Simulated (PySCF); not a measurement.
**Question.** Write Cartesian coordinates for 3-nitrotoluene, `Cc1cccc([N+](=O)[O-])c1` as optimised with PBE0-D3(BJ)/def2-SVP.

**Answer.** 
```xyz
17
C7H7NO2 angstrom
C     -2.398   -0.659    0.546
C     -1.061   -0.083    0.181
C     -0.938    1.265   -0.186
C      0.296    1.819   -0.517
C      1.448    1.038   -0.489
C      1.318   -0.297   -0.129
N      2.521   -1.141   -0.094
O      2.373   -2.319    0.146
O      3.585   -0.602   -0.305
C      0.093   -0.868    0.203
H     -3.132   -0.504   -0.259
H     -2.331   -1.738    0.742
H     -2.801   -0.176    1.450
H     -1.833    1.894   -0.211
H      0.363    2.872   -0.799
H      2.433    1.433   -0.737
H      0.062   -1.924    0.472
```

Any rigid rotation of these coordinates is as good. Atoms count from 1 in this order. The 6-membered ring C2–C3–C4–C5–C6–C10 has internal angles of 117.9° to 122.6° (sum 720°, against 720° for a flat polygon); it is planar, 0.00 Å rms from its mean plane, widest ring torsion 0°. N7 (nitro nitrogen) is planar (angles 125.1°, 117.6° and 117.3°, sum 360.0°, 0.00 Å off the plane of its three neighbours). The 7 C–C bonds span 1.389 Å (C5–C6, aromatic) to 1.501 Å (C1–C2, drawn single), a spread of 0.112 Å. Of the pairs four or more bonds apart, O8···H17 is among the closest relative to their van der Waals radii: 2.37 Å, 87 % of the sum of Bondi's values.

Bonds between heavy atoms (Å): C1–C2 1.501, C2–C3 1.403, C3–C4 1.393, C4–C5 1.392, C5–C6 1.389, C6–N7 1.470, N7=O8 1.211, N7–O9 1.211, C6–C10 1.391, C2–C10 1.396.

The geometry is computed with PBE0-D3(BJ)/def2-SVP (gas phase).

Point group: near Cs, missed by 0.19 Å at most; the miss may be what the optimiser left on a soft mode. No PBE0-D3(BJ)/def2-SVP frequencies stand behind this structure, so it isn't proved a minimum.

Timing: the TDDFT CAM-B3LYP/def2-SVPD run behind this (17 atoms in its input) needed 53 s on one thread of Arm Neoverse V2, with a peak memory of 1.5 GiB. The host was shared, so the time is rough.
